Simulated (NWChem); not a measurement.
C$_{2}$H$_{4}$AuCl; SMILES of its parts C=C.[Cl][Au]

```xyz
8

Au     0.0000     0.0000    -0.0400
Cl     0.0000     0.0000     2.2271
C      0.0000     0.6932    -2.0846
C      0.0000    -0.6932    -2.0846
H     -0.9286     1.2551    -2.2276
H      0.9286     1.2551    -2.2276
H      0.9286    -1.2551    -2.2276
H     -0.9286    -1.2551    -2.2276
```
Atoms are numbered in this order, from 1.

Level: PBE0/def2-SVP with def2 effective core potentials on Au (NWChem), optimised geometry, unscaled harmonic frequencies. def2 effective core potentials on Au; no spin-orbit coupling.

Q: List the harmonic frequencies with IR intensities, and the thermochemistry.

A: 
```
frequency (cm⁻¹)  IR intensity (km/mol)
----------------  ---------------------
99                                  0.1
120                                 0.1
359                                36.6
383                                 2.9
437                                 0.9
637                                 1.4
817                                 1.7
1006                                2.4
1009                               17.8
1013                                0.0
1207                                0.0
1295                                7.9
1439                                9.8
1579                                1.0
3151                                0.0
3159                                1.1
3251                                0.0
3266                                1.7
```

The zero-point energy is 34.6 kcal/mol and the thermal correction to the enthalpy at 298.15 K (with zero-point energy) is 38.7 kcal/mol. The heat capacity Cv comes out as 17.5 cal/(mol K) and the entropy at 298.15 K and 1 atm (symmetry number 2) is 77.7 cal/(mol K).

Rigid rotor and harmonic oscillator; modes under 100 cm⁻¹ make the entropy uncertain.
